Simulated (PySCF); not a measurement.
Computed properties of Al(H)2(Me)(OH2) (CH7AlO), SMILES O.[CH3][AlH2] (of its parts, which are bonded in the computed structure), neutral, multiplicity 1

Al(H)2(Me)(OH2) (CH₇AlO), SMILES O.[CH3][AlH2] (of its parts, which are bonded in the computed structure), neutral, multiplicity 1. Coordinates come from a B3LYP-D3(BJ)/def2-SVP optimisation. One conformer was computed; it need not be the lowest. All values are computed for the isolated molecule unless a solvent is named; none is compared with measurement here.

**Structure.** The optimised structure has Cs symmetry. All 24 harmonic modes at B3LYP-D3(BJ)/def2-SVP (PySCF) are real, so it is a minimum.

**Vibrations.** The strongest infrared lines (harmonic, unscaled, degenerate partners summed) lie at 1836 cm⁻¹ (367 km/mol, H 95 %), 804 cm⁻¹ (357 km/mol, H 89 %, Al 10 %), 767 cm⁻¹ (308 km/mol, H 85 %, Al 8 %). The softest mode is at 83 cm⁻¹ and the zero-point energy is 46.2 kcal/mol.

**Electronic structure.** B3LYP/def2-TZVPD (PySCF) places the frontier levels at -7.05 and -1.35 eV, a gap of 5.70 eV, and gives a dipole moment of 4.26 D and a mean polarisability of 54.4 bohr³.

**Excitations.** TDA-CAM-B3LYP/def2-SVPD (PySCF) has S1 at 5.84 eV (212 nm, f = 0.013, weak); the most intense of the 10 singlets computed lies at 8.22 eV (f = 0.22). T1 (TDA) is at 5.62 eV, 0.22 eV under S1. No vertical singlet excitation falls in the visible range (under 3.1 eV).

**NMR.** GIAO shifts at B3LYP/pcSseg-1 (PySCF) (non-relativistic, atoms alike by connectivity averaged): ¹³C at -7.9 ppm against TMS; ¹H from -0.2 to 4.6 ppm against TMS.
